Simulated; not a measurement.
`BO[SiH2]SC` + `CN[SiH3]` → `BN(C)[SiH3]` + `CS[SiH2]O`  (ligand exchange at a B–O bond)

Program: an electronic-structure code. Geometries: PBE0-D4/def2-TZVP. ΔE: electronic, gas phase. CBS: MP2 limit from def2 TZ/QZ plus the TZ coupled-cluster correction, frozen cores. DFT in def2-TZVPP. Each species was taken in one conformer, which may not be the lowest.

```
             level  ΔE (kJ/mol)
           ωB97M-V        -13.3
CCSD(T)/def2-TZVPP        -15.3
     HF/def2-QZVPP          4.9
SCS-MP2/def2-QZVPP        -12.7
```

(1) What does CCSD(T)/CBS give? (An estimate is asked.)

Largest T1 diagnostic among the species: 0.012.

## Answers

(1) Computed: -15.1 kJ/mol. The listed levels differ from it by 1.8, -0.2, 20.0, 2.4 kJ/mol.

In def2-TZVPP, CCSD(T) changes the Hartree–Fock value by −19.1 kJ/mol (the triples alone add −2.9 kJ/mol) and MP2 changes it by −21.1 kJ/mol.

CCSD(T)/CBS has its own doubt, a few kJ/mol and more with outer-core shells, so smaller differences from it don't rank the levels.

Wall-clock times of runs on species here (10 to 12 atoms): PBE0-D4/def2-TZVPP single point (4 runs), 4.5 to 6 s each; CCSD(T)/def2-TZVPP single point (4 runs), 53 s to 11 min each. They ran on 2 to 4 threads of Arm Neoverse N1 or Arm Neoverse V1 (where recorded). Some hosts were shared, and the program was a development build.
